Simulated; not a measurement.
H2OSi, SMILES `O[SiH]` (charge 0, multiplicity 1).

Cartesian coordinates (Å):
SMILES: O[SiH]
```xyz
4

O     -0.6884    -0.3617    -0.0050
Si     0.5854     0.6983    -0.0050
H     -1.5507     0.0618    -0.0278
H      1.6538    -0.3984     0.0378
```
Charge 0, multiplicity 1.

Task: Give the natural occupations of the active orbitals, the CASSCF energy and the corrected energy for the program with frozen-core fic-MRCISD+Q@CASSCF(2e,2o)/cc-pVTZ // PBE0-D3(BJ)/def2-TZVP.

Result: 
```yaml
natural_occupations: 1.92, 0.08
CASSCF energy: -365.0137 Ha
corrected_energy: -365.3661 Ha
weight_of_the_reference: 0.913
```
